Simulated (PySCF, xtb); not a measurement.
CH8N2Si3, SMILES N[Si@@H]1N=C([SiH3])[SiH2]1. The values are those of a single conformer.

Harmonic wavenumbers (cm⁻¹) from xtb with GFN2-xTB at its own minimum, in rising order: 61, 76, 119, 147, 167, 209, 262, 345, 366, 403, 454, 465, 482, 549, 555, 592, 598, 648, 742, 766, 774, 787, 792, 833, 895, 955, 1526, 1549, 2187, 2204, 2225, 2231, 2242, 2297, 3464, 3498.

**Question.** What does PBE-D3(BJ)/def2-SVP (PySCF) give at its own minimum? (Estimate from the structure and the level; the computed values follow.)

**Answer.** 39, 76, 127, 164, 217, 254, 279, 322, 344, 383, 444, 465, 538, 582, 607, 641, 680, 707, 761, 840, 857, 874, 900, 902, 905, 935, 1484, 1505, 2100, 2124, 2147, 2154, 2166, 2181, 3501, 3601. Paired by order, the mean absolute difference is 49 cm⁻¹ and the zero-point energies are 52.1 and 52.6 kcal/mol.
